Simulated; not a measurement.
Reactions of C$_{4}$H$_{8}$O$_{2}$, SMILES `C=COCCO`.

Program: an electronic-structure code. Geometries: PBE0-D4/def2-TZVP. ΔE: electronic, gas phase. CBS: MP2 limit from def2 TZ/QZ plus the TZ coupled-cluster correction, frozen cores. This one scheme is used for every species. DFT in def2-TZVPP. B3LYP here is the variant with VWN-RPA as its local correlation; programs differ in this. For Br outer-core shells are correlated without core-valence functions, which leaves a few kJ/mol of doubt a bond. Scalar relativity is left out up to krypton. One conformer a species, not always the lowest.

| reaction | CCSD(T)/CBS(def2) (kJ/mol) |
| --- | --- |
| `C=COCCO` + `C1N[SiH2]O1` → `OCN1CO[SiH2]1` + `C=COC` | 17 |
| `C=COCCO` + `BN` → `BNCOC=C` + CH₃OH | ? |
| `C=COCCO` + HBr → `C=CBr` + `OCCO` | 9 |
| `C=COCCO` + `C[SiH2]N` → `C[SiH2]NCO` + `C=COC` | 26 |
| `C=COCCO` + `CC` → `C=COCCC` + CH₃OH | ? |
| `C=COCCO` + `C=C(N)S` → `C=CNC(=C)S` + `OCCO` | -5 |

(1) Fill in the missing values. (Estimate.)

Largest T1 diagnostic: 0.013, for `BNCOC=C`.

Results:

(1) The program gave: `C=COCCO` + `BN` → `BNCOC=C` + CH₃OH: +34.5 kJ/mol; `C=COCCO` + `CC` → `C=COCCC` + CH₃OH: +14.4 kJ/mol.

Wall-clock times of runs on species here: PBE0-D4/def2-TZVP vibrational analysis (10 runs), 3.5 s to 2.3 min each. They ran on 2 to 4 threads of various AMD EPYC, Arm Neoverse and Intel Xeon processors (where recorded). Some shared hosts; development build.
